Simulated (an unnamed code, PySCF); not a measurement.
C$_{3}$H$_{8}$BeS (SMILES C[CH](C)[Be][SH]), singlet, geometry from GFN2-xTB (such geometries of metal compounds can be far from the true shape), with bond 10-4 at 1.4 times its length. Base run: CASSCF(2,2)/STO-3G run with PySCF.

PySCF was given this input:
```python
from pyscf import gto, scf, mcscf
import numpy

mol = gto.M(
    atom='''
Be    0.16770563    0.25449080    0.50678139
C    -0.83646507   -0.92134160   -0.29950156
C    -0.17598178   -2.26730557   -0.64741984
C    -1.37058326   -0.29600614   -1.60492481
H    -1.73374340   -1.18905576    0.27401812
H    -0.88006404   -2.90657941   -1.18207034
H     0.69522125   -2.12613423   -1.28251939
H     0.14072949   -2.79082566    0.25140436
H    -1.91905754    0.62286150   -1.40851829
H    -2.31636054   -1.26992012   -2.30500070
H    -0.56027092   -0.06655695   -2.29343016
S     1.13214991    1.75488180    1.17762863
H     1.81628341    1.25979757    2.18798826
''',
    basis='sto-3g',
    verbose=4,
)

mf = scf.RHF(mol)
mf.kernel()
mc = mcscf.CASSCF(mf, 2, 2)
mc.fix_spin_(ss=0.0)
mc.kernel()
occ = numpy.linalg.eigvalsh(mc.fcisolver.make_rdm1(mc.ci, mc.ncas, mc.nelecas))[::-1]
ss = mc.fcisolver.spin_square(mc.ci, mc.ncas, mc.nelecas)[0]
print('natural occupations', occ.round(4), ' <S^2>', round(ss, 4))
```

Programs used: unnamed code, PySCF; a row that names a program was run with it.

Each row names what was changed in the base input (with any setting that the change needs).

```csv
change,ΔE vs base (kcal/mol),natural occupations,<S^2> of the state
base,0.000,1.98 0.02,0.00
state_average = 2 states,…,-,-
"code = unnamed; correction = SC-NEVPT2, all electrons",-143.9,-,-
conv_tol = 1e-5,5.21,2.00 0.00,0.00
orbitals = fixed (CASCI); correction = SC-NEVPT2,…,2.00 0.00,0.00
orbitals = fixed (CASCI),5.21,2.00 0.00,0.00
correction = SC-NEVPT2,-136.5,1.98 0.02,0.00
"active space = 6 electrons, 5 orbitals",-9.86,2.00 1.98 1.97 0.03 0.02,0.00
"active space = 8 electrons, 6 orbitals",-10.29,2.00 2.00 1.98 1.98 0.03 0.02,0.00
code = unnamed,…,-,-
"active space = 4 electrons, 6 orbitals",-25.57,1.98 1.92 0.08 0.01 0.00 0.00,0.00
```

**Question.** Some entries are withheld; supply them.

**Answer.** 
- state_average = 2 states, ΔE vs base (kcal/mol): 15.57
- orbitals = fixed (CASCI); correction = SC-NEVPT2, ΔE vs base (kcal/mol): -135.0
- code = unnamed, ΔE vs base (kcal/mol): -19.67

Active orbitals are taken around the Fermi level unless the row says otherwise; CASSCF can end in different local minima, and two programs can end on different orbitals. State-averaged rows give the lowest state.
